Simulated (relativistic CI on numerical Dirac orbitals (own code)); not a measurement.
# Sensitivity of the levels of Fm⁵¹⁺ to α and to the nuclear radius

Calculated at this level of theory: Dirac-Coulomb-Breit CI, separate exchange-only KLI orbitals for each configuration, derivatives by finite differences, unscaled Slater integrals, QED left out (own radial code, finite nucleus).

Configurations in the expansion (outside the closed core [Ar] 3d10 4p6): 4s²4d¹⁰4f³, 4s²4d¹⁰4f²5s, 4s²4d¹⁰4f²5p, 4s²4d¹⁰4f5s², 4s4d¹⁰4f⁴, 4s²4d¹⁰4f5s5p, 4s²4d¹⁰4f²5d, 4s²4d⁹4f²5s². Levels of other configurations are missing.

With x = (α/α₀)² − 1 an excitation energy changes as ω = ω₀ + qx; K = 2q/ω₀ is the relative enhancement. Terms are leading LS components, so labels can repeat. The field-shift factor is F = δν/δ⟨r²⟩ for the transition from the lowest level.

Lowest level 4s²4d¹⁰4f³ ⁴I°9/2.

| Level | ω₀ (cm⁻¹) | q (cm⁻¹) | K | F (GHz/fm²) |
| --- | --- | --- | --- | --- |
| 4s²4d¹⁰4f³ ²D°3/2 | 73482 | 3226 | 0.0878 | 2.72 |
| 4s²4d¹⁰4f³ ⁴G°5/2 | 118697 | 9017 | 0.152 | 5.1 |
| 4s²4d¹⁰4f³ ⁴I°11/2 | 172084 | 177000 | 2.06 | 29.2 |
| 4s²4d¹⁰4f³ ²G°9/2 | 210039 | 173000 | 1.65 | 29.9 |
| 4s²4d¹⁰4f³ ²K°13/2 | 232823 | 183100 | 1.57 | 32.2 |
| 4s²4d¹⁰4f³ ⁴F°5/2 | 238341 | 178900 | 1.5 | 31.5 |
| 4s²4d¹⁰4f³ ⁴S°3/2 | 240384 | 180000 | 1.5 | 31.6 |
| 4s²4d¹⁰4f³ ²G°7/2 | 241050 | 177300 | 1.47 | 31.5 |
| 4s²4d¹⁰4f³ ²L°15/2 | 266453 | 179400 | 1.35 | 33 |
| 4s²4d¹⁰4f³ ⁴G°7/2 | 274185 | 185400 | 1.35 | 33.6 |
| 4s²4d¹⁰4f³ ⁴D°1/2 | 296265 | 178700 | 1.21 | 33.5 |
| 4s²4d¹⁰4f³ ⁴D°5/2 | 297042 | 175600 | 1.18 | 33 |
| 4s²4d¹⁰4f³ ²I°11/2 | 297342 | 177800 | 1.2 | 33.6 |
| 4s²4d¹⁰4f³ ⁴D°3/2 | 297755 | 176900 | 1.19 | 33.2 |
| 4s²4d¹⁰4f³ ²H°9/2 | 322874 | 195900 | 1.21 | 36.8 |
| 4s²4d¹⁰4f³ ⁴I°13/2 | 374474 | 343700 | 1.84 | 58 |
| 4s²4d¹⁰4f³ ²H°9/2 | 411999 | 350600 | 1.7 | 60.1 |
| 4s²4d¹⁰4f³ ⁴F°7/2 | 417827 | 306000 | 1.46 | 54.4 |
| 4s²4d¹⁰4f³ ⁴I°15/2 | 419073 | 353100 | 1.69 | 60.9 |
| 4s²4d¹⁰4f³ ²H°11/2 | 422555 | 349400 | 1.65 | 60.4 |
| 4s²4d¹⁰4f³ ⁴D°7/2 | 433711 | 273300 | 1.26 | 50.6 |
| 4s²4d¹⁰4f³ ⁴S°3/2 | 434996 | 354100 | 1.63 | 61.2 |
| 4s²4d¹⁰4f³ ²D°5/2 | 456216 | 356100 | 1.56 | 62.2 |

At this charge energies of transitions that change n are usually good to better than 1 %, and those within a shell (Δn = 0) to a few per cent.
